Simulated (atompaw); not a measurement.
LDA (PW92) PAW (atompaw) dataset for Ru (Z = 44), scalar-relativistic all-electron reference.

atompaw 4.2.0.5 was run on this input:

```
Ru 44
LDA-PW scalarrelativistic loggrid 1500 logderivrange -7 5 301
5 5 4 0 0 0
5 0 0
5 1 0
4 2 8
0 0 0
c
c
c
v
v
c
c
v
v
c
v
2
2.05 1.95 1.50 1.40
n
n
y
1.25
n
custom polynom vanderbiltortho besselshape
bessel
1.65
1.85
1.70
2.05
2.05
2.05
PWSCFOUT
UPFDX 0.0125d0 UPFXMIN -7.d0 UPFZMESH 44.d0
END
```

Command:

```bash
atompaw < Ru.input > Ru.log
```

The program printed (summary file):

```
Completed calculations for Ru (AE)

 Exchange-correlation type: LDA, Perdew-Wang correlation

 Radial integration grid is logarithmic
 r0 =   1.9588811E-04 h =   8.6190767E-03   n =      1500 rmax =   8.0000000E+01

 Scalar relativistic calculation

 AEatom converged in  34 iterations
   nz     =  44.00
   delta  =       2.336953170737E-15

 All Electron Orbital energies:
  n  l      occupancy      energy
  1  0      2.0000000E+00 -1.6100475E+03
  2  0      2.0000000E+00 -2.3136635E+02
  3  0      2.0000000E+00 -4.0530581E+01
  4  0      2.0000000E+00 -5.4179502E+00
  5  0      0.0000000E+00 -2.7029973E-01
  2  1      6.0000000E+00 -2.0734147E+02
  3  1      6.0000000E+00 -3.2635461E+01
  4  1      6.0000000E+00 -3.2271151E+00
  5  1      0.0000000E+00 -4.3886189E-02
  3  2      1.0000000E+01 -1.9888871E+01
  4  2      8.0000000E+00 -2.4895759E-01

 Total energy
   Total                    :    -9052.57695312211763

 ---
 Completed calculations for Ru (SC)

 Exchange-correlation type: LDA, Perdew-Wang correlation

 Radial integration grid is logarithmic
 r0 =   1.9588811E-04 h =   8.6190767E-03   n =      1500 rmax =   8.0000000E+01

 Scalar relativistic calculation

 SCatom converged in   4 iterations
   nz     =  44.00
   delta  =       1.276424612799E-15

 Valence Electron Orbital energies:
  n  l      occupancy      energy
   4  0      2.0000000E+00 -5.4179502E+00
   5  0      0.0000000E+00 -2.7029973E-01
   4  1      6.0000000E+00 -3.2271151E+00
   5  1      0.0000000E+00 -4.3886189E-02
   4  2      8.0000000E+00 -2.4895758E-01

 Total energy
   Total                    :    -9052.57695309403789
   Valence                  :     -421.95570751499895

 PAW parameters:
       lmax =            2
         rc =    2.0520227516439946
        irc =         1075
   rc_shape =    1.9654602213801580
    rc_vloc =    1.5045660556530460
    rc_core =    1.4043051334561634
   Vloc: truncated form - Vps(r)=A.sin(qr)/r for r<rc
   Projector type: polynomial pseudization + Vanderbilt ortho.
   Bessel compensation charge shape zeroed at   1.9655E+00

 Number of basis functions     6
 No.   n  nodes  l      Energy         Cp coeff         Occ
  1    4    3    0   -0.5417950E+01 -0.1259597E+01  0.2000000E+01
  2    5    4    0   -0.2702997E+00  0.1988418E+02  0.0000000E+00
  3    4    2    1   -0.3227115E+01  0.2203250E+00  0.6000000E+01
  4    5    3    1   -0.4388619E-01  0.8467764E+02  0.0000000E+00
  5    4    1    2   -0.2489576E+00 -0.2276912E+03  0.8000000E+01
  6  999    2    2    0.1250000E+01 -0.8695706E+01  0.0000000E+00

 Eigenvalues of overlap operator (in the basis of projectors):
    1        2.94347786E-01
    2        5.35719599E-01
    3        9.53298050E-01
    4        5.82393859E+01
    5        6.40727535E+01
    6        1.00760287E+03

 Orbital leakage outside PAW augmentation regions
   orb  is_core?  %out_of_sphere
   1 0    T           0.00
   2 0    T           0.00
   3 0    T           0.00
   4 0    F           1.03
   5 0    F          89.17
   2 1    T           0.00
   3 1    T           0.00
   4 1    F           3.14
   5 1    F          97.78
   3 2    T           0.00
   4 2    F          30.92

 Summary of PAW energies
   Total valence energy     :   -421.95585107644939
   Smooth energy            :     63.79428954269594
   One center               :   -485.75014061914533
   Smooth kinetic           :     48.98630517400348
   Vloc energy              :     11.24958476212174
   Smooth exch-corr         :    -16.98304908976479
   One-center xc            :   -240.98509567208572
```

The run took about 6.2 s on one core of a shared server CPU.
